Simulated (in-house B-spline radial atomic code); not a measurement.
A run on neutral rutherfordium (an excited or competing configuration) that did not converge. Method: Dirac-Hartree-Fock, average of configuration, Fermi nucleus of rms radius 5.95324 fm; computed with an all-electron radial atomic-structure program (B-spline basis).

Command:
```bash
python run_scf.py task.json out
```
Settings (nuclear radius in fm, mass in u):
```
Z                104
configuration    [Rn] 5f14 6d2 6g1 8g1
hamiltonian      dirac
method           hf
spin_polarised   False
nucleus          fermi
rms_radius       5.95324
atomic_mass      267.12179
speed_of_light   137.035999084
```

First and last ten iterations of the last attempt (damped for 15 steps, keeping 80 % of the old Fock matrix, then DIIS):
```
 iter        energy (Eh)    residual
    1      -38687.099899    2.95e+00
    2      -38690.447510    2.96e-01
    3      -38691.480072    2.03e-01
    4      -38691.801908    1.42e-01
    5      -38691.912676    1.05e-01
    6      -38691.953550    7.79e-02
    7      -38691.969682    5.83e-02
    8      -38691.976510    4.39e-02
    9      -38691.979609    3.32e-02
   10      -38691.981137    2.52e-02
  111      -38691.990990    3.65e-04
  112      -38691.998077    5.54e-04
  113      -38691.993762    6.02e-04
  114      -38691.985440    6.70e-04
  115      -38691.984885    3.54e-04
  116      -38691.984090    3.58e-04
  117      -38691.983662    3.33e-04
  118      -38691.983581    3.73e-04
  119      -38691.982385    8.46e-04
  120      -38691.982579    8.85e-04
 not converged after 120 iterations
```

The smallest residual met was 9.4e-05; the threshold is about 1e-06. No energy from this run should be used. Run time, properties included: 45 s on 1 thread of Arm Neoverse V1, with other jobs on the host.
